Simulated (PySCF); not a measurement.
**Removing the step error of a finite difference**

System: cyclobutane (C4H8), singlet, geometry from GFN2-xTB. Level: PBE0/6-31G*, polarisability run with PySCF. Sums are taken with unrounded values, so a last digit can differ.

Second differences of the energy in a field along z gave a polarisability along z of 37.672 bohr³ at step 0.005 and 37.788 bohr³ at step 0.05 (atomic units).

**Question.** Extrapolate to zero step.

**Answer.** The leading error of a symmetric difference goes as h², so A(h) = A0 + c h². Then c = (37.788 - (37.672))/(0.05² - 0.005²) = 47.1 (atomic units) and A0 = 37.672 - c × 0.005² = 37.671 bohr³. The analytic value from the same program and level is 37.671 bohr³: the smaller step missed it by 0.001, the extrapolation by 0.000.
